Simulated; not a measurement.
Reactions of CH6BNTe, SMILES `BNC[TeH]`.

Isolated molecules relaxed with PBE0-D4/def2-TZVP; ΔE leaves out vibrations. CCSD(T)/CBS adds triple-zeta CCSD(T) − MP2 to the extrapolated MP2 energy (def2 sets, frozen cores). This one scheme is used for every species, atoms too. DFT in def2-TZVPP. Open shells (•) are unrestricted, without spin–orbit coupling. Spin–orbit coupling would lower the free atoms: a little for B, C; strongly for Te. def2 core potentials past Kr. Bonds to As, Te are less sure, by a few kJ/mol each and by 10 to 20 or more in all where they break to atoms, as the def2 sets lack core-valence functions. Scalar relativity is left out up to krypton. One conformer a species, not always the lowest.

```csv
reaction,PBE-D4 (eV),PBE0-D4 (eV),r2SCAN-D4 (eV),CCSD(T)/CBS(def2) (eV)
`BNC[TeH]` + `CC[SiH3]` → `CC[SiH2][TeH]` + `BNC`,-1.02,-1.08,-1.04,-1.03
`BNC[TeH]` → B• + C• + 6 H• + N• + Te•,36.00,35.33,35.20,35.23
`BNC[TeH]` + `BSC` → `CSB[TeH]` + `BNC`,-0.96,-0.99,-0.99,-0.95
`BNC[TeH]` + `[AsH3]` → `B[AsH2]` + `NC[TeH]`,1.45,1.43,1.45,1.41
`BNC[TeH]` + PH₃ → `P[TeH]` + `BNC`,-0.69,-0.72,-0.70,-0.66
`BNC[TeH]` → `NCB[TeH]`,0.49,0.46,0.48,0.50
`BNC[TeH]` + `CCC` → `CCC[TeH]` + `BNC`,0.07,0.05,0.06,0.01
`BNC[TeH]` + H₂O → `BNCO` + H₂Te,0.29,0.25,0.24,0.36
```

Largest T1 diagnostic: 0.014, for `B[AsH2]`.

Wall times of runs on species here (3 to 12 atoms): PBE-D4/def2-TZVPP single point (17 runs), 0.25 to 2.7 s each; PBE0-D4/def2-TZVP vibrational analysis (13 runs), 0.8 s to 1.9 min each. They ran on 2 to 4 threads of various Arm Neoverse and Intel Xeon processors (where recorded). Some hosts were shared, and the program was a development build.
